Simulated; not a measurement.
A made-up structure of CH5BSi2, closed shell:

B1  (-0.156, 2.759, -1.290)
Si2  (-0.068, 0.999, -0.464)
C3  (0.004, -0.467, 0.220)
Si4  (0.110, -2.106, 0.985)
H5  (-0.268, 3.712, -0.587)
H6  (0.518, -0.817, 1.420)
H7  (-0.521, -3.145, 0.127)
H8  (1.547, -2.451, 1.166)
H9  (-0.553, -2.136, 2.317)
(Å)

It is relaxed with PBE-D4/def2-SVP and then PBE0-D4/def2-TZVP. Atoms count as bonded within 1.22 times the sum of their covalent radii (H–H: 0.88 Å). The end point is not checked to be a true minimum.

**Question.** Does its bonding change? (Judge from chemistry; the calculation decides.)

**Answer.** The calculation gives: Yes. Formed: C3–H6; broken: Si4–H6.

Where it ends: The first stage lowers the energy by 4.07 eV in 18 steps. It ends as CH₅BSi₂ ([BH][Si][CH][SiH3]):
```
9
angstrom
B -0.4310 1.5860 -0.9632
Si 0.4794 1.3930 0.6840
C 0.6474 -0.1884 1.3923
Si 0.0176 -1.7810 0.7012
H -0.8159 2.3126 -1.8226
H 1.1775 -0.2501 2.3428
H -0.6696 -1.5522 -0.5938
H 1.1392 -2.7445 0.5000
H -0.9316 -2.4265 1.6546
```

Labels in which every atom is bracketed show which atoms are joined, not bond orders.

For scale, one of the runs: PBE0-D4/def2-TZVP relaxation, 166 basis functions, launched by `dft run in.yaml --threads 2 --pin off --events-out ev --progress --plain --max-ram 4352MiB`. The run took about 27 s on 2 CPU threads of an Arm Neoverse V2 (shared host).
